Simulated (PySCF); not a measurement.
Isomers of C5H11NO2Si, mass 145.056 u with the commonest isotopes. The calculation used PBE0/pcSseg-1 in PySCF (dipole) on a GFN2-xTB geometry, gas phase. One conformer each, none proved a minimum here; rigid rotors.

Question: Order these by radius of gyration √(Σ m r²/M), largest first.
A. `[NH2:1][CH2:2][CH2:3][Si@@H:4]1[CH2:5][CH2:6][C:7](=[O:8])[O:9]1` with H–N1–C2–C3 176° and -65°, N1–C2–C3–Si4 64°, C2–C3–Si4–C5 -95°, C3–Si4–C5–C6 -132°, Si4–C5–C6–C7 23°, C5–C6–C7–O8 163°, C6–C7–O9–Si4 3°
B. `[CH2:1]=[CH:2][C@@H:3]1[CH2:4][CH2:5][O:6][Si@H:7]([NH2:8])[O:9]1` with C1–C2–C3–C4 -107°, O6–Si7–N8–H -49° and 172°, C2–C3–C4–C5 180°, C3–C4–C5–O6 61°, C4–C5–O6–Si7 -46°, C5–O6–Si7–N8 151°
C. `[H]/[N:5]=[CH:4]/[C:2]([CH3:1])([CH3:3])[SiH2:6][O:7][CH:8]=[O:9]` with C1–C2–C4–N5 102°, C1–C2–Si6–O7 -174°, C2–Si6–O7–C8 1°, Si6–O7–C8–O9 -7°
D. `[H]/[N:5]=[CH:4]/[C@:3]1([CH2:2][CH3:1])[CH2:6][O:7][SiH2:8][O:9]1` with C1–C2–C3–C4 59°, C2–C3–C4–N5 69°, C2–C3–C6–O7 140°, C3–C6–O7–Si8 -16°, C6–O7–Si8–O9 7°, O7–Si8–O9–C3 7°
E. `[CH3:1][CH2:2][O:3][SiH2:4]/[N:5]=[CH:6]/[C:7]([CH3:8])=[O:9]` with C1–C2–O3–Si4 165°, C2–O3–Si4–N5 -50°, O3–Si4–N5–C6 -126°, N5–C6–C7–C8 10°
F. `[CH3:1]/[C:2](=[N:3]\[SiH3:4])[C@H:5]([CH3:6])[O:7][CH:8]=[O:9]` with C1–C2–C5–C6 137°, C2–C5–O7–C8 -100°, C5–O7–C8–O9 1°

Answer: E (2.658 Å), F (2.433 Å), A (2.358 Å), B (2.193 Å), D (2.040 Å), C (2.006 Å).

Question: Order these by rotational constant C, smallest first.
A. `[NH2:1][CH2:2][CH2:3][Si@@H:4]1[CH2:5][CH2:6][C:7](=[O:8])[O:9]1` with H–N1–C2–C3 176° and -65°, N1–C2–C3–Si4 64°, C2–C3–Si4–C5 -95°, C3–Si4–C5–C6 -132°, Si4–C5–C6–C7 23°, C5–C6–C7–O8 163°, C6–C7–O9–Si4 3°
B. `[H]/[N:5]=[CH:4]/[C:2]([CH3:1])([CH3:3])[SiH2:6][O:7][CH:8]=[O:9]` with C1–C2–C4–N5 102°, C1–C2–Si6–O7 -174°, C2–Si6–O7–C8 1°, Si6–O7–C8–O9 -7°
C. `[H]/[N:5]=[CH:4]/[C@:3]1([CH2:2][CH3:1])[CH2:6][O:7][SiH2:8][O:9]1` with C1–C2–C3–C4 59°, C2–C3–C4–N5 69°, C2–C3–C6–O7 140°, C3–C6–O7–Si8 -16°, C6–O7–Si8–O9 7°, O7–Si8–O9–C3 7°
D. `[CH3:1]/[C:2](=[N:3]\[SiH3:4])[C@H:5]([CH3:6])[O:7][CH:8]=[O:9]` with C1–C2–C5–C6 137°, C2–C5–O7–C8 -100°, C5–O7–C8–O9 1°
E. `[CH2:1]=[CH:2][C@@H:3]1[CH2:4][CH2:5][O:6][Si@H:7]([NH2:8])[O:9]1` with C1–C2–C3–C4 -107°, O6–Si7–N8–H -49° and 172°, C2–C3–C4–C5 180°, C3–C4–C5–O6 61°, C4–C5–O6–Si7 -46°, C5–O6–Si7–N8 151°
F. `[CH3:1][Si@@H:2]1[NH:3][CH2:4][CH2:5][C@@H:6]1[C:7](=[O:8])[OH:9]` with C5–C6–C7–O8 152°, C6–C7–O9–H -177°, C1–Si2–N3–C4 -129°, Si2–N3–C4–C5 33°, N3–C4–C5–C6 -44°, C4–C5–C6–C7 155°
G. `[CH3:1][CH2:2][O:3][SiH2:4]/[N:5]=[CH:6]/[C:7]([CH3:8])=[O:9]` with C1–C2–O3–Si4 165°, C2–O3–Si4–N5 -50°, O3–Si4–N5–C6 -126°, N5–C6–C7–C8 10°

Answer: G (516.4 MHz), D (623.9 MHz), A (646.3 MHz), E (756.5 MHz), F (924.7 MHz), C (952.7 MHz), B (1072 MHz).

Question: Order these by rotational constant A, largest first.
A. `[CH3:1]/[C:2](=[N:3]\[SiH3:4])[C@H:5]([CH3:6])[O:7][CH:8]=[O:9]` with C1–C2–C5–C6 137°, C2–C5–O7–C8 -100°, C5–O7–C8–O9 1°
B. `[NH2:1][CH2:2][CH2:3][Si@@H:4]1[CH2:5][CH2:6][C:7](=[O:8])[O:9]1` with H–N1–C2–C3 176° and -65°, N1–C2–C3–Si4 64°, C2–C3–Si4–C5 -95°, C3–Si4–C5–C6 -132°, Si4–C5–C6–C7 23°, C5–C6–C7–O8 163°, C6–C7–O9–Si4 3°
C. `[H]/[N:5]=[CH:4]/[C@:3]1([CH2:2][CH3:1])[CH2:6][O:7][SiH2:8][O:9]1` with C1–C2–C3–C4 59°, C2–C3–C4–N5 69°, C2–C3–C6–O7 140°, C3–C6–O7–Si8 -16°, C6–O7–Si8–O9 7°, O7–Si8–O9–C3 7°
D. `[CH3:1][Si@@H:2]1[NH:3][CH2:4][CH2:5][C@@H:6]1[C:7](=[O:8])[OH:9]` with C5–C6–C7–O8 152°, C6–C7–O9–H -177°, C1–Si2–N3–C4 -129°, Si2–N3–C4–C5 33°, N3–C4–C5–C6 -44°, C4–C5–C6–C7 155°
E. `[CH3:1][CH2:2][O:3][SiH2:4]/[N:5]=[CH:6]/[C:7]([CH3:8])=[O:9]` with C1–C2–O3–Si4 165°, C2–O3–Si4–N5 -50°, O3–Si4–N5–C6 -126°, N5–C6–C7–C8 10°
F. `[CH2:1]=[CH:2][C@@H:3]1[CH2:4][CH2:5][O:6][Si@H:7]([NH2:8])[O:9]1` with C1–C2–C3–C4 -107°, O6–Si7–N8–H -49° and 172°, C2–C3–C4–C5 180°, C3–C4–C5–O6 61°, C4–C5–O6–Si7 -46°, C5–O6–Si7–N8 151°
G. `[H]/[N:5]=[CH:4]/[C:2]([CH3:1])([CH3:3])[SiH2:6][O:7][CH:8]=[O:9]` with C1–C2–C4–N5 102°, C1–C2–Si6–O7 -174°, C2–Si6–O7–C8 1°, Si6–O7–C8–O9 -7°

Answer: B (3493 MHz), A (2675 MHz), F (2605 MHz), E (2406 MHz), C (2150 MHz), G (2025 MHz), D (1942 MHz).

| SMILES | point group | Ia (u·Å²) | Ib (u·Å²) | Ic (u·Å²) | κ | μa (D) | μb (D) | μc (D) |
| --- | --- | --- | --- | --- | --- | --- | --- | --- |
| [H]/N=C/[C@]1(CC)CO[SiH2]O1 | C1 | 235.01 | 441.54 | 530.48 | -0.68 | 0.51 | 0.49 | 1.09 |
| CCO[SiH2]/N=C/C(C)=O | C1 | 210.03 | 861.26 | 978.63 | -0.93 | 1.65 | 0.41 | 1.54 |
| NCC[Si@@H]1CCC(=O)O1 | C1 | 144.69 | 686.08 | 781.90 | -0.94 | 4.43 | 2.41 | 1.31 |
| C/C(=N\[SiH3])[C@H](C)OC=O | C1 | 188.90 | 718.86 | 810.09 | -0.92 | 0.05 | 0.03 | 2.04 |
| C=C[C@@H]1CCO[Si@H](N)O1 | C1 | 193.99 | 533.81 | 668.03 | -0.79 | 1.51 | 0.28 | 0.74 |
| [H]/N=C/C(C)(C)[SiH2]OC=O | C1 | 249.59 | 446.00 | 471.66 | -0.87 | 1.62 | 0.44 | 0.59 |
| C[Si@@H]1NCC[C@@H]1C(=O)O | C1 | 260.26 | 423.32 | 546.52 | -0.47 | 2.32 | 0.29 | 1.41 |

Cost: 7 timed runs behind this (PBE0/pcSseg-1 NMR shielding; inputs of 20 atoms) took 36 s to 1.9 min of wall time each (median 64 s), on one thread of various Arm Neoverse and Intel Xeon processors. The hosts were shared, so the times are rough.
